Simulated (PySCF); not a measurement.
**Structure from NMR data**

Molecular formula: C5H7N3. Simulated spectra:

¹H NMR (400 MHz, computed): δ 7.12 (s, 1H), 2.87 (s, 6H).

¹³C{¹H} NMR (computed): δ 161.1 (C), 122.4 (CH), 24.3 (CH3).

[PySCF 2.14: shieldings: GIAO PBE0/pcSseg-1; couplings computed with B3LYP/pcJ-1 (spin–dipole term only in couplings to heteroatoms); GFN2-xTB structure; a single conformation; no relativistic terms; fast rotation and ring inversion assumed for equivalent nuclei; gas phase]

Referencing at the same level of theory: TMS for ¹H and ¹³C.

Which candidate is it?
A. C=Cc1nncn1C
B. CCc1cnnnc1
C. c1n[nH]nc1C1CC1
D. c1cnn(C2CC2)n1
E. Cc1cc(C)nnn1
F. C=Cn1nncc1C

Results:

E. 

1. The formula gives 4 degrees of unsaturation (1 ring in the answer).
2. 3 carbon signals for 5 carbons: some carbons are equivalent by symmetry or fast rotation.
3. Carbon types of the structure: 2 × C, 1 × CH, 2 × CH3, which accounts for all hydrogens.
4. δC 161.1: substituted aromatic carbon next to a ring nitrogen.
5. δC 122.4: aromatic CH.
6. δC 24.3: methyl carbon on an aromatic ring; a saturated carbon with 1 carbon neighbour and no heteroatom attached.
7. δH 7.12: hydrogen on an aromatic CH; it sits in the deshielding region of the aromatic ring current.
8. δH 2.87: hydrogen on a methyl carbon on an aromatic ring; benzylic-type position, deshielded by the ring.

The others: C=Cc1nncn1C would give 5 carbon signals, not 3; C=Cn1nncc1C would give 5 carbon signals, not 3; c1n[nH]nc1C1CC1 would give 4 carbon signals, not 3; CCc1cnnnc1 would give 4 carbon signals, not 3; c1cnn(C2CC2)n1 would give 4 signals for carbon-bound and other non-exchanging H, not 2.

Shifts are as computed. Against solution values, carbons near 30 ppm lie about +3 ppm off and those near 130 ppm about +5 ppm. Of 1211 compounds with measured shifts, 218 miss one by over three times the rms of a fit or turn the order of signals round; such compounds aren't used in these exercises.

Wall times with 15 atoms in the input: PBE0/pcSseg-1 NMR shielding (6 runs), 20 to 81 s each; B3LYP/pcJ-1 indirect spin-spin coupling, 3.2 min. They ran on one thread of various Arm Neoverse and Intel Xeon processors (where recorded). The times give a sense of scale, and aren't a controlled comparison. Some hosts were shared with other jobs.
